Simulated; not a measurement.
Task: These are the eigenvalues of the occupied orbitals of an atom or ion with whole-number occupations (eV). Method: Dirac Kohn-Sham, LDA (Slater exchange, Perdew-Wang correlation), spin-unpolarised, spherical densities, point nucleus; computed with a radial shooting solver on a logarithmic mesh with Libxc functionals.

orbital  eigenvalue
1s1/2     -93084.18
2s1/2     -16819.57
2p1/2     -16171.44
2p3/2     -13716.94
3s1/2     -4112.322
3p1/2     -3818.923
3p3/2     -3267.555
3d3/2     -2787.590
3d5/2     -2671.102
4s1/2     -987.0843
4p1/2     -859.0356
4p3/2     -721.9737
4d3/2     -513.8858
4d5/2     -488.3133
4f5/2     -217.3495
5s1/2     -212.4762
4f7/2     -211.3646
5p1/2     -167.2115
5p3/2     -139.7286
5d3/2      -75.7633
5d5/2      -72.2125
6s1/2      -54.3238

Which element is it, and in what charge state? The configuration may be excited. Open shells, if any, are shared by 2j + 1.

Result: Z = 84, polonium, charge +4: Po4+ in [Hg]. The list shows which subshells hold electrons but not how many an open one holds; the 1s level, -3420.8 hartree, gives Z - s = 82.7 by -(Z - s)^2/2, which with screening and relativity narrows Z to a few neighbours, and the depths of the outer levels then fix element, charge and occupations together.

The run behind this took 0.15 s of wall time on one thread (processor not recorded).
